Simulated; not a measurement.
## Ligand exchange: GaH(SH)2 + Al(CH3)(SH)2 → Ga(SH)3 + AlH(CH3)(SH)

Gas-phase species: GaH(SH)2, singlet; Al(CH3)(SH)2, singlet; Ga(SH)3, singlet; AlH(CH3)(SH), singlet. The partners trade H for SH: Ga–H and Al–SH bonds give way to Ga–SH and Al–H.

Shapes, held fixed at every level: PBE0-D4/def2-TZVP. Flexible molecules stand in one conformer, not always the lowest. Programs: an electronic-structure code. Electronic energies: no zero-point or thermal term.

```tsv
level	kind	ΔE (kJ/mol)	less CCSD(T)/def2-TZVPP	core time (sum over the molecules)
PBE-D4/def2-TZVPP	GGA	+30.1	+1.9	26 s
r2SCAN-D4/def2-TZVPP	meta-GGA	+32.2	+4.0	41 s
B3LYP-D4/def2-TZVPP	global hybrid	+27.8	-0.4	49 s
PBE0-D4/def2-TZVPP	global hybrid	+29.9	+1.7	31 s
wB97X-V/def2-TZVPP	range-separated hybrid	+29.6	+1.4	74 s
B2PLYP/def2-TZVPP	double hybrid	+28.7	+0.5	55 s
CCSD(T)/def2-TZVPP	coupled cluster or CI	+28.2	0.0	–
```

The highest level, CCSD(T)/def2-TZVPP, gives ΔE = +28.2 kJ/mol; the levels span +27.8 to +32.2. The column of differences is taken from that level and isn't an error. No measured value is set beside it here. Relativity is left out for Ga. Outer-core shells of Ga are correlated, in sets that cover them unevenly. Core time is wall time times threads, on shared x86 and Arm servers, and rough.

Cost: 31 timed runs behind this (inputs of 6 to 9 atoms) took 1.6 s to 2.4 min of wall time each (median 5.5 s), on 2 to 4 threads of AMD EPYC 7R13 (where recorded), plus one NVIDIA H100 GPU for 2 of the runs. Some hosts and some GPUs were shared, so the times are rough. The program was a development build.
